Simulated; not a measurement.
The numbers below are computed, except where a source is named.
Species: Ga2+. Configuration: [Ne] 3s2 3p5.75 3d10 4s1 4p0.25 (fractional occupations, a model configuration).

Level of theory: scalar-relativistic Kohn-Sham, r2SCAN, spin-polarised, spherical densities, finite nucleus; open shells are filled with parallel spins first; meta-GGA in the generalised Kohn-Sham scheme; Fermi nuclear charge, rms radius 3.9973 fm (a radial shooting solver on a logarithmic mesh with Libxc functionals).

Energy parts (hartree):
part                       energy
total                 -1942.31877
kinetic                1975.43274
electron-nucleus      -4656.93880
Hartree                 814.32421
exchange-correlation    -75.13693

Orbitals (lengths in bohr, moments of r in powers of bohr):
1s up: occ. 1; eigenvalue (hartree) -377.9519; <1/r> 31.30
1s down: occ. 1; eigenvalue (hartree) -377.9399; <1/r> 31.30
2s up: occ. 1; eigenvalue (hartree) -47.68299; <1/r> 6.864
2s down: occ. 1; eigenvalue (hartree) -47.68048; <1/r> 6.863
2p up: occ. 3; eigenvalue (hartree) -41.55570; <1/r> 6.716
2p down: occ. 3; eigenvalue (hartree) -41.54700; <1/r> 6.716
3s up: occ. 1; eigenvalue (hartree) -6.47858; <1/r> 2.189
3s down: occ. 1; eigenvalue (hartree) -6.45563; <1/r> 2.188
3p up: occ. 3; eigenvalue (hartree) -4.60346; <1/r> 2.033
3p down: occ. 2.75; eigenvalue (hartree) -4.58025; <1/r> 2.033
3d up: occ. 5; eigenvalue (hartree) -1.57116; <1/r> 1.672
3d down: occ. 5; eigenvalue (hartree) -1.54524; <1/r> 1.682
4s up: occ. 1; eigenvalue (hartree) -1.03493; <1/r> 0.6333
4s down: occ. 0; eigenvalue (hartree) -0.91666; <1/r> 0.6383
4p up: occ. 0.25; eigenvalue (hartree) -0.69939; <1/r> 0.5335
4p down: occ. 0; eigenvalue (hartree) -0.60184; <1/r> 0.5109
4d up: occ. 0; eigenvalue (hartree) -0.27944; <1/r> 0.3344

The highest occupied level is 4p up at -19.031 eV. The configuration is held as typed, so some empty levels lie below it. Summed over all electrons, <r^2> = 18.76 bohr^2, which gives a Langevin (diamagnetic) susceptibility term of -14.9 x 10^-6 cm^3/mol. The density falls to 0.001 e/bohr^3 at r = 3.41 bohr. The spin density at the nucleus is 18.12 e/bohr^3 (1s -0.20, 2s 0.42, 3s 0.40, 4s 17.50). Spin moment in Bohr magnetons: 1.5.

Time and hardware: the run behind this needed 0.27 s on one thread (processor not recorded).
